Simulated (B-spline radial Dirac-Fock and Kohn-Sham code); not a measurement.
Z = 108 (hassium), transition energy 70.6 keV. These are calculated numbers from a radial finite-basis atomic code; the model is a Dirac-Hartree-Slater potential of the neutral atom with a Latter tail (no hole, which puts coefficients of high multipoles low close above an edge), finite nucleus with surface currents. The K shell is not open to conversion at this energy. Subshells that would emit electrons below 1 keV are left out.

Problem. A pure transition shows α(L) = 5110, L1/L2 = 0.0333 and L1/L3 = 0.0670. What is its multipolarity?
A. M2
B. E4
C. E3
D. M1
E. M3
F. E2
G. M4
H. E1

Solution. C. For comparison, α(L), L1/L2, L1/L3 are E1 0.341, 0.694, 0.846; E2 199, 0.0565, 0.0969; E4 63000, 0.0243, 0.0455; M1 52.8, 5.97, 389; M2 1120, 12.2, 2.78; M3 31200, 13.0, 0.265; M4 619000, 11.9, 0.0729.
